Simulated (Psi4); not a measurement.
Here is a job for Psi4.
```
memory 2 GB

molecule mol {
-1 1
O    -0.008024    0.026216   -0.105556
H    -0.026705    0.027110    0.854497
}

set {
  basis def2-tzvp
  reference rks
}

optimize('b3lyp')
print_variables()
```

Problem. Give the total energy at the end of the optimisation at the level B3LYP/def2-TZVP in Psi4.

Solution. -151.622086 Ry

Problem. Estimate the number of basis functions that B3LYP/def2-TZVP returns for this input.

Solution. 37

Problem. Estimate the nuclear repulsion energy that B3LYP/def2-TZVP returns for this input.

Solution. 4.3636 Eh

A gas-phase anion may not be bound at this level; its values then depend on the basis.
